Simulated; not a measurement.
trans-NiI2(py)2 (C10H10I2N2Ni). Charge 0, multiplicity 1. Geometry PBE-D4/def2-SVP, basis def2-TZVP.

| run | HOMO (eV) | LUMO (eV) |
| --- | --- | --- |
| A | -4.77 | -3.13 |
| B | -6.03 | -1.98 |
| C | -4.52 | -3.21 |
| D | -4.85 | -2.93 |

In the def2 sets I takes a core potential; there is no spin–orbit coupling. Single mean-field runs in def2-TZVP are fitted with def2-universal-jkfit. No other spin state of charge 0 was run.

**Question.** The runs used B97M-V, PBE, PBE0, r2SCAN. Estimate which is which.

**Answer.** A r2SCAN (0 % exact exchange); B PBE0 (25 % exact exchange); C PBE (0 % exact exchange); D B97M-V (0 % exact exchange). Exact exchange lowers occupied and raises empty levels; among semilocal functionals meta-GGAs tend to open the gap a little, and such runs are hard to tell apart. The gap grows from 1.31 eV (PBE) to 4.05 eV (PBE0). The restricted singlet is unstable towards broken spin symmetry in Hartree–Fock (as tested in another run); at r2SCAN-D4/def2-TZVP, PBE0-D4/def2-TZVP, PBE-D4/def2-TZVP, B97M-V/def2-TZVP this wasn't settled.

Run times: 4 timed runs behind this (inputs of 25 atoms) needed 4.9 to 8 s of wall time each, on one NVIDIA H100 GPU, with 2 threads of AMD EPYC 7R13. Of these: r2SCAN-D4/def2-TZVP single point, 4.9 s; B97M-V/def2-TZVP single point, 8 s. Each time covers all that its run computed. The hosts and some GPUs were shared, and the program was a development build.
